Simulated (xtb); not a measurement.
Intended: F2, charge +1, doublet, at a GFN2-xTB geometry (a state made from the parent by changing its charge; the spin is typed, not shown lowest), GFN2-xTB in xtb.

xtb was given this input:
```
$ xtb mol.xyz --gfn 2 --chrg 1 --uhf 1 --json

# file mol.xyz
2

F    -0.00000000   -0.00000000   -0.64677315
F     0.00000000    0.00000000   -0.25870926
```

Output, abridged:

```
   ID    Z sym.   atoms
    1    9 F      1, 2

           -------------------------------------------------
          |                Calculation Setup                |
           -------------------------------------------------

           -------------------------------------------------
          |                 G F N 2 - x T B                 |
           -------------------------------------------------

          ...................................................
          :                      SETUP                      :
          :.................................................:
          :  # basis functions                   8          :
          :  # atomic orbitals                   8          :
          :  # shells                            4          :
          :  # electrons                        13          :
          :  max. iterations                   250          :
          :  Hamiltonian                  GFN2-xTB          :
          :  restarted?                      false          :
          :  GBSA solvation                  false          :
          :  PC potential                    false          :
          :  electronic temp.          300.0000000     K    :
          :  accuracy                    1.0000000          :
          :  -> integral cutoff          0.2500000E+02      :
          :  -> integral neglect         0.1000000E-07      :
          :  -> SCF convergence          0.1000000E-05 Eh   :
          :  -> wf. convergence          0.1000000E-03 e    :
          :  Broyden damping             0.4000000          :
          :  net charge                          1          :
          :  unpaired electrons                  1          :
          ...................................................

 iter      E             dE          RMSdq      gap      omega  full diag
   1     -4.1592507 -0.415925E+01  0.287E+01 2014.12       0.0  T
   2     -4.2392265 -0.799758E-01  0.183E+01 2013.85       1.0  T
   3     -4.2951871 -0.559606E-01  0.217E+00 2014.41       1.0  T
   4     -4.2951844  0.269647E-05  0.192E-01 2015.00       1.0  T
   5     -4.2951871 -0.270853E-05  0.918E-04 2014.96      77.1  T
   6     -4.2951871 -0.399325E-10  0.307E-06 2014.96   23010.2  T
   7     -4.2951871  0.177636E-14  0.983E-07 2014.96   71929.8  T

   *** convergence criteria satisfied after 7 iterations ***

         :::::::::::::::::::::::::::::::::::::::::::::::::::::
[...]
         1        2.0000           -1.7037610             -46.3617
         2        2.0000           -1.5198624             -41.3576
         3        2.0000           -1.3075027             -35.5790
         4        2.0000           -1.3075027             -35.5790
         5        2.0000           -0.9043564             -24.6088
         6        1.5000            0.0806756               2.1953
         7        1.5000            0.0806756               2.1953 (HOMO)
         8                         74.1291173            2017.1560 (LUMO)
      -------------------------------------------------------------
                  HL-Gap           74.0484417 Eh         2014.9607 eV
             Fermi-level                  NaN Eh               NaN eV

     #   Z          covCN         q      C6AA      α(0)
     1   9 F        0.981     0.500     6.005     2.896
     2   9 F        0.981     0.500     6.005     2.896

 Mol. C6AA /au·bohr⁶  :         24.020296
 Mol. C8AA /au·bohr⁸  :        411.017290
 Mol. α(0) /au        :          5.791033

Wiberg/Mayer (AO) data.
largest (>0.10) Wiberg bond orders for each atom

 ---------------------------------------------------------------------------
     #   Z sym  total        # sym  WBO       # sym  WBO       # sym  WBO
 ---------------------------------------------------------------------------
     1   9 F    1.250 --     2 F    1.250
     2   9 F    1.250 --     1 F    1.250
 ---------------------------------------------------------------------------

Topologies differ in total number of bonds
Writing topology from bond orders to xtbtopo.mol

molecular dipole:
                 x           y           z       tot (Debye)
 q only:        0.000       0.000      -0.856
   full:       -0.000       0.000      -0.856       2.175
molecular quadrupole (traceless):
                xx          xy          yy          xz          yz          zz
 q only:       -0.433       0.000      -0.433       0.000       0.000       0.866
  q+dip:        1.593       0.000       1.593       0.000      -0.000      -3.187
   full:        0.501      -0.000       0.501       0.000      -0.000      -1.002

           -------------------------------------------------
          | TOTAL ENERGY               10.399565071382 Eh   |
          | GRADIENT NORM             115.566608498834 Eh/α |
          | HOMO-LUMO GAP            2014.960658405444 eV   |
           -------------------------------------------------

normal termination of xtb
```

What went wrong, and how is it mended?

Atom 2 was placed far too close to atom 1. The run ends without an error, but with the wrong result: 10.39957 Eh against -8.53807 Eh for the correct input (18.94 Eh). Signs: gap 2014.96 eV in place of 7.15 eV; gradient norm 115.567 Eh/bohr in place of 0.000 Eh/bohr. Mend: move it back to a bonding distance.
```diff
-F     0.00000000    0.00000000   -0.25870926
+F      0.00000000     0.00000000     0.64677315
```
